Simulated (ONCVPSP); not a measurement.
How hard is this beryllium (Be) ONCV potential?

```json
{
 "Element": "beryllium",
 "Generator": "ONCVPSP 4.0.1",
 "Type": "optimised norm-conserving Vanderbilt (ONCV)",
 "Functional": "PBE",
 "Relativity": "scalar-relativistic",
 "Frozen core": "[He]",
 "Valence charge": "2",
 "Reference configuration": "2s2",
 "Partial waves": "2s: rc 1.45 bohr, ncon 4, nbas 7, qcut 4.6 1/bohr, local; p scattering state at 0.13 Ha: rc 1.50 bohr, ncon 4, nbas 8, qcut 5.3 1/bohr, 2 projectors, debl 1.9 Ha",
 "Local potential": "the s channel",
 "Core correction": "Teter function, fcfact 2, rcfact 1.15"
}
```

For each optimised wave give the share of its norm inside rc, the residual kinetic energy above qcut (Ha) and the cutoffs (Ha) for errors of 10, 1, 0.1 and 0.01 mHa per electron.

```
         wave  norm inside rc  residual KE  10 mHa  1 mHa  0.1 mHa  0.01 mHa
           2s           0.131      7.0e-05     3.1    6.2      9.3      52.7
p projector 1           0.071      1.5e-04     4.4    9.8     15.2      77.6
p projector 2           0.136      3.0e-03    11.3   16.6     35.1      87.0
```

The occupied waves need 6.2 Ha and 9.3 Ha for 1 and 0.1 mHa. The cutoffs count occupied waves only; projector 2 of the p channel, the hardest unoccupied one, needs 17 Ha at the loose tolerance. 1 of 4 tests not solved or not reliable.

The ONCVPSP run behind this took 1.4 s of wall time on one thread (processor not recorded).
